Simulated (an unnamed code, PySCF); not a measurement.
Pulling on the B1–H2 bond in BH5OSi (SMILES BO[SiH3]) (multiplicity 1 held, fragments rigid). Energies count from the point at 1.194 Å.
Geometry at that point (charge 0, multiplicity 1):
```xyz
8

B     -0.355     0.168     1.746
H     -1.122     0.723     2.474
H      0.516    -0.542     2.166
O     -0.489     0.357     0.418
Si     0.331    -0.201    -0.915
H      0.863     0.968    -1.643
H     -0.630    -0.934    -1.764
H      1.435    -1.094    -0.498
```

R- and RO- levels are restricted; in cc, def2 and unpolarised 6-31G sets they are followed outwards from rest. U- levels take the lowest unrestricted solution at each point, which mixes spins at long bonds. Active spaces are followed from a long bond inwards. Levels need not reach the same state.

Cores are frozen in the correlated methods. Rows in 6-31G* carry no dispersion term and start afresh at each structure (6-31G* with six Cartesian d functions). MP2/6-31G* freezes PySCF's default core.

Run with the unnamed code (Gaussian orbitals); PySCF for 6-31G* rows.

```json
[
 {"level": "U-PBE/cc-pV(T+d)Z", "energy at R = 3.822 Å (kJ/mol)": "…"},
 {"level": "R-B3LYP/6-31G*", "energy at R = 3.822 Å (kJ/mol)": "592.8"},
 {"level": "U-B3LYP/6-31G*", "energy at R = 3.822 Å (kJ/mol)": "459.3"},
 {"level": "R-B3LYP/cc-pV(T+d)Z", "energy at R = 3.822 Å (kJ/mol)": "…"},
 {"level": "R-MP2/6-31G*", "energy at R = 3.822 Å (kJ/mol)": "588.6"},
 {"level": "R-SCS-MP2/cc-pV(T+d)Z", "energy at R = 3.822 Å (kJ/mol)": "584.3"},
 {"level": "R-CCSD/cc-pV(T+d)Z", "energy at R = 3.822 Å (kJ/mol)": "495.2"},
 {"level": "R-CCSD(T)/cc-pV(T+d)Z", "energy at R = 3.822 Å (kJ/mol)": "407.2"},
 {"level": "FIC-MRCISD+Q on CASSCF(2,2)/cc-pV(T+d)Z", "energy at R = 3.822 Å (kJ/mol)": "452.4"}
]
```

At this long bond R-CCSD ends too high and R-CCSD(T), whose triples correction overshoots, too low (compare the multireference row): this is a failure of coupled cluster on a closed-shell reference, and neither value is the bond's true energy.

Problem. Fill in the missing entries.

Solution. 
- U-PBE/cc-pV(T+d)Z, energy at R = 3.822 Å (kJ/mol): 435.5
- R-B3LYP/cc-pV(T+d)Z, energy at R = 3.822 Å (kJ/mol): 568.3

Doubts at one or more of the structures used: a spin-contaminated determinant (U-PBE/cc-pV(T+d)Z, U-B3LYP/6-31G*); a restricted determinant that unrestricted orbitals would lower (R-B3LYP/6-31G*, R-B3LYP/cc-pV(T+d)Z, R-MP2/6-31G*, R-SCS-MP2/cc-pV(T+d)Z, R-CCSD/cc-pV(T+d)Z, R-CCSD(T)/cc-pV(T+d)Z); other coupled-cluster roots lie near (R-CCSD/cc-pV(T+d)Z, R-CCSD(T)/cc-pV(T+d)Z); T1 above 0.05 (R-CCSD/cc-pV(T+d)Z, R-CCSD(T)/cc-pV(T+d)Z).

The unnamed code is an electronic-structure program.
